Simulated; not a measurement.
Dynamic dipole polarisability and lines of the copper ion Cu25+, [He] 2s2. Calculated with a radial shooting solver on a logarithmic mesh with Libxc functionals: scalar-relativistic Kohn-Sham, LB94 model potential, spin-unpolarised, spherical densities, finite nucleus; Fermi nuclear charge, rms radius of each element as measured or else 0.836 A^(1/3) + 0.57 fm. Time-dependent linear response with the Hartree and adiabatic LDA kernel, continuum included through the Sternheimer equations, no spin-orbit coupling, so fine structure and intercombination lines are absent. Lines are the poles of the dipole polarisability below minus the highest occupied eigenvalue, found on a grid refined at the orbital gaps; the lowest seven at most are given, and weak or close lines can be missed. The first line takes the name of the lowest orbital gap if no other gap lies below it; otherwise a line is named after a gap within 0.6 % of it, if that gap stands alone.

| photon energy (eV) | alpha (bohr^3) |
|---|---|
| 0 | 0.01057 |
| 40.550 | 0.01266 |
| 202.75 | -0.002727 |
| 364.95 | -0.0003840 |
| 527.16 | 0.00007236 |
| 689.36 | 0.0002728 |
| 851.56 | 0.0004222 |
| 1013.8 | 0.0006026 |
| 1176.0 | 0.0009519 |
| 1338.2 | 0.002540 |
| 1500.4 | -0.002177 |
| 1662.6 | -0.0004639 |
| 1824.8 | 0.0003260 |
| 1987.0 | -0.0003800 |
| 2149.2 | -0.0003430 |
| 2311.4 | -0.0001206 |

Lines (eV, oscillator strength): 98.240 (12.62 nm, 2s-2p), f = 0.133; 1420.6 (0.8728 nm, 2s-3p), f = 0.741; 1885.4 (0.6576 nm, 2s-4p), f = 0.183; 2097.4 (0.5911 nm, 2s-5p), f = 0.0761; 2211.9 (0.5605 nm, 2s-6p), f = 0.0396; 2280.7 (0.5436 nm, 2s-7p), f = 0.0234; 2325.3 (0.5332 nm, unassigned), f = 0.0151. Higher lines, where found, are left out when the end of the mesh affects them. Those listed give 99 % of the static polarisability (sum of f/w^2). Orbital energy gaps for comparison: 2s-2p 75.146 eV; 2s-3p 1421.2 eV; 2s-4p 1884.9 eV; 2s-5p 2096.9 eV; 2s-6p 2211.5 eV.

Run time: the run behind this took 0.48 s on one thread (processor not recorded).
